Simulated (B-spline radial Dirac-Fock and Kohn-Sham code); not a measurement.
# At⁶⁷⁺: scattering cross sections and density moments

System: the At⁶⁷⁺ ion, configuration 1s2 2s2 2p6 3s2 3p6.

Level of theory: relativistic Hartree-Fock (Dirac-Fock) wave functions, averaged over the configuration; a radial B-spline solver.

```
Sum of ⟨r⟩                          : 1.741 bohr
Sum of ⟨r²⟩                         : 0.2572 bohr²
Sum of ⟨1/r⟩                        : 483.02 per bohr
Langevin diamagnetic susceptibility : -0.204 × 10⁻⁶ cm³/mol
Lamb shielding (α²/3)Σ⟨1/r⟩         : 8574 ppm
```

Coherent scattering is the Thomson cross section weighted by f₀², without anomalous dispersion; incoherent scattering is Klein-Nishina weighted by S. The Lamb formula is the non-relativistic shielding expression. Electron correlation is left out. A dash stands where the photon energy is too low for the impulse approximation behind that column.

| hν (keV) | coherent (b) | incoherent (b) | incoherent per electron (b) |
| --- | --- | --- | --- |
| 1 | 215.4 | – | – |
| 5 | 211.9 | – | – |
| 10 | 201.6 | – | – |
| 20 | 168.6 | – | – |
| 30 | 132.4 | – | – |
| 100 | 35.59 | 5.223 | 0.290 |
| 500 | 2.501 | 4.751 | 0.264 |
| 1000 | 0.6785 | 3.659 | 0.203 |

Incoherent scattering overtakes coherent scattering between 100 and 500 keV.

Values without a named source are computed, but for edge energies of neutral atoms, which are taken from tables.
